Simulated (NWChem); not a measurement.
|  | SMILES | formula | geometry optimised at |
|---|---|---|---|
| A | [OH][Bi]([F])[F] | BiHOF2 | PBE-D3(BJ)/def2-SVP |
| B | [SH][Be][OH] | BeH2SO | PBE-D3(BJ)/def2-SVP |
| C | [SiH3][O][Zn][I] | ZnSiH3OI | PBE0/def2-SVP |
| D | CS[SiH2]F | CH5FSSi | B3LYP/6-31G* (spherical d) |

Task: Rank by dipole moment, lowest first, as NWChem gives it at Hartree-Fock/def2-SVP; def2 core potentials past Kr. Flexible species stand in one conformer each, which need not be the lowest.

Result: C (0.30 D), D (1.90 D), B (2.16 D), A (4.13 D)
